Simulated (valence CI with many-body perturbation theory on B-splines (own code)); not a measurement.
# Ds79+: what the settings do

Computed by configuration interaction combined with many-body perturbation theory (CI+MBPT): three valence electrons over a frozen Dirac-Fock core [Ar] 3d10, radial functions for each j: 6 s, 6 p, 5 d, 3 f, 1 g, with the one-electron correlation potential Σ1 (screened to all orders), the two-electron term Σ2, the three-electron term Σ3, Breit, model QED; selected single and double excitations, second order for the rest, scaled by the run's own slope (own B-spline code, finite nucleus).

No measured spectrum was set against this ion. As an estimate, large intervals hold to a few tenths of a per cent, small ones and those within an open d or f shell to about a per cent.

The reference run has the lowest level (4s^2 4p1/2) J=1/2 and an ionisation energy of 7350.96 eV. Its largest variational space holds 3073 state functions.

Levels are named by their leading jj configuration (3d3/2^4 stands for four electrons in 3d with j = 3/2), which in mixed levels can hold well under half, so a name can repeat and another be missing. Letters in brackets count levels of one name in rising energy.

Changed runs:
A. core polarisation of operators on → off; three-electron term on → off
B. natural orbitals for correlation on → off
C. correlating orbitals by l 3 3 3 2 1 → 4 4 0 0 0
D. correlating orbitals by l 3 3 3 2 1 → 0 0 0 0 0 (bad on purpose)

Excitation energies of the reference run in cm⁻¹, and shifts in cm⁻¹:

```csv
Level,Reference,A,B,C,D
(4s 4p1/2^2) J=1/2,1654210,-104,-276,+105,-220
(4s^2 4p3/2) J=3/2,6987280,-47,-705,+194,-767
(4s 4p1/2 4p3/2) J=3/2 [a],8431090,-295,-1324,-446,-1619
(4s 4p1/2 4p3/2) J=5/2,8559050,-225,-1162,+116,-1218
(4s 4p1/2 4p3/2) J=3/2 [b],8713590,-88,-977,+504,-864
(4s 4p1/2 4p3/2) J=1/2,8738970,-123,-953,+520,-805
(4s^2 4d3/2) J=3/2,9410590,-42,-571,+1577,-88
(4p1/2^2 4p3/2) J=3/2,10360400,-227,-1395,+284,-1433
(4s^2 4d5/2) J=5/2,10660200,-61,-771,+1367,-362
(4s 4p1/2 4d3/2) J=3/2 [a],10729400,-326,-1521,+280,-1650
(4s 4p1/2 4d3/2) J=5/2,10855200,-230,-1283,+929,-1117
(4s 4p1/2 4d3/2) J=1/2,11039100,-107,-916,+1698,-425
Ionisation energy (eV),7350.96,+0.07,-0.27,-0.07,-0.37
```

Cost: 5 timed runs behind this needed 14 to 25 s of wall time each (median 23 s), on one thread of Arm Neoverse V1. The hosts were shared with other jobs, which can slow a run.
